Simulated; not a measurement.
Values are calculated unless marked as measured or tabulated.
All-electron atom: Mc in [Rn] 5f14 6d10 7s2 7p3 (a chosen configuration; the ground configuration is not known).

Level of theory: Dirac Kohn-Sham, BLYP, spin-unpolarised, spherical densities, point nucleus; open shells are shared between the two j in proportion to 2j + 1 (a radial shooting solver on a logarithmic mesh with Libxc functionals).

Energy parts (eV):
part                       energy
total                 -1393910.15
kinetic                2131913.13
electron-nucleus      -3995099.31
Hartree                 489692.51
exchange-correlation    -20416.49

Orbitals (lengths in bohr, moments of r in powers of bohr):
orbital  occ.  eigenvalue (eV)       <r>  small-component weight
1s1/2       2        -208216.6  0.009182                2.25e-01
2s1/2       2        -42921.07   0.03775                5.60e-02
2p1/2       2        -41558.76   0.02917                5.61e-02
2p3/2       4        -28796.37   0.04325                4.11e-02
3s1/2       2        -11563.53    0.1009                1.96e-02
3p1/2       2        -10972.06   0.09337                1.96e-02
3p3/2       4        -7867.385    0.1185                1.51e-02
3d3/2       4        -7069.728    0.1008                1.50e-02
3d5/2       6        -6564.285    0.1075                1.41e-02
4s1/2       2        -3350.567    0.2169                7.69e-03
4p1/2       2        -3073.695    0.2129                7.56e-03
4p3/2       4        -2181.041    0.2584                5.85e-03
4d3/2       4        -1790.686    0.2495                5.61e-03
4d5/2       6        -1652.673    0.2612                5.28e-03
4f5/2       6        -1141.441    0.2402                4.92e-03
4f7/2       8        -1100.478    0.2456                4.78e-03
5s1/2       2        -896.6117    0.4274                2.96e-03
5p1/2       2        -774.3055    0.4346                2.83e-03
5p3/2       4        -513.5752    0.5225                2.13e-03
5d3/2       4        -347.2890    0.5491                1.88e-03
5d5/2       6        -311.5580    0.5743                1.75e-03
5f5/2       6        -113.6988    0.6507                1.32e-03
5f7/2       8        -105.7748    0.6660                1.27e-03
6s1/2       2        -176.8027    0.8592                9.24e-04
6p1/2       2        -131.7920    0.9132                8.18e-04
6p3/2       4         -73.6943     1.137                5.40e-04
6d3/2       4         -23.8947     1.422                3.43e-04
6d5/2       6         -18.9799     1.525                2.98e-04
7s1/2       2         -18.3190     2.052                1.66e-04
7p1/2       1          -8.4259     2.507                1.07e-04
7p3/2       2          -3.2215     3.660                4.58e-05

The highest occupied level is 7p3/2 at -3.222 eV. Summed over all electrons, <r^2> = 97.52 bohr^2, which gives a Langevin (diamagnetic) susceptibility term of -77.2 x 10^-6 cm^3/mol. The density falls to 0.001 e/bohr^3 at r = 4.93 bohr.

The run behind this needed 0.33 s of wall time on one thread (processor not recorded).
